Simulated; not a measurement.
Harmonic frequencies (cm⁻¹) at PBE0-D4/def2-TZVP from the program: 34, 71, 91, 224, 476, 519, 572, 686, 727, 734, 955, 956, 985, 1032, 2097, 2217, 2218, 2231.

Each molecule was computed in one conformer, which needn't be the lowest.

Problem. Which molecule is it?
A. `[CH3][GaH][SH]`
B. `[F][GaH][O][SiH3]`
C. `[SiH3][O][Ga]([Cl])[Cl]`
D. `C[S][GaH][Cl]`

Solution. B.

Wall-clock times of runs on species here: PBE0-D4/def2-TZVP vibrational analysis (4 runs), 32 s to 2.7 min each. They ran on 2 to 4 threads of AMD EPYC 7R13 or Arm Neoverse V1 (where recorded), plus one NVIDIA H100 GPU for one of the runs. Some shared hosts and GPUs; development build.
